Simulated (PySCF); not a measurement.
**How methods differ on the excitation energy of At²⁺**

At²⁺ [Xe] 4f14 5d10 6s2 6p3 (4S) → At²⁺ [Xe] 4f14 5d10 6s1 6p4 (4P), as a difference of total energies. All numbers are calculated (PySCF 2.14, the spin-free X2C one-electron Hamiltonian (Gaussian nucleus), in aug-cc-pVTZ-DK3 (9s8p6d3f, 84 functions)). Correlated levels: valence: [Xe] 4f14 5d10 frozen. The calculations carry no spin-orbit coupling.

```
           method  excitation energy (eV)
              UHF                  13.650
    MP2 (valence)                  13.472
SCS-MP2 (valence)                  13.434
   CCSD (valence)                  12.747
CCSD(T) (valence)                  12.533
```

Question: How much does correlation contribute at CCSD(T) (valence)?

Answer: 12.533 − (13.650) = -1.117 eV, measured against UHF.

Spin-orbit coupling is strong in these open shells (close to jj coupling). The scalar numbers leave it out and a first-order estimate fails, so it can dominate the gap to the real levels.

The coupled-cluster amplitudes are large for the upper state (T1 above 0.03 or a double amplitude above 0.15), so a single reference is strained.
